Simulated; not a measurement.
```yaml
crystal:
  periodic: [false, false, false]
  atoms:
    - {symbol: Ge, position_ang: [0.728115, -1.221850, 1.048247]}
    - {symbol: Ge, position_ang: [0.777234, 0.436202, -1.525621]}
    - {symbol: Ge, position_ang: [-1.506703, 0.786349, 0.477803]}
    - {symbol: Te, position_ang: [1.106095, 1.512659, 0.995545]}
    - {symbol: Te, position_ang: [-1.104741, -1.513370, -0.995974]}
basis:
  gaussian: {orbitals: def2-TZVP, initial_orbitals: start.molden}
magnetization: {spin_polarized: true, initial_magnetization: 2}
hamiltonian: {xc: {name: wB97M-V}}
scf: {omitted_lower_state_checks: [starts]}
output: {orbitals: {seedname: orbitals}}
```

The file start.molden holds the orbitals of an earlier run on this structure, at another level or in another basis.

```sh
$ dft run in.yaml --threads 4 --pin off --events-out ev --progress --plain --max-ram 4787MiB
```

(1) Does this run fit into the memory that it is given?

Results:

(1) No. It has 244 basis functions, and the program plans for 6 GiB where 5 GiB are given.

The wB97M-V/def2-TZVP single point behind this (5 atoms in its input) lasted 2.5 s of wall time on 4 threads of Arm Neoverse V2. The host was shared with other jobs. The program was a development build.
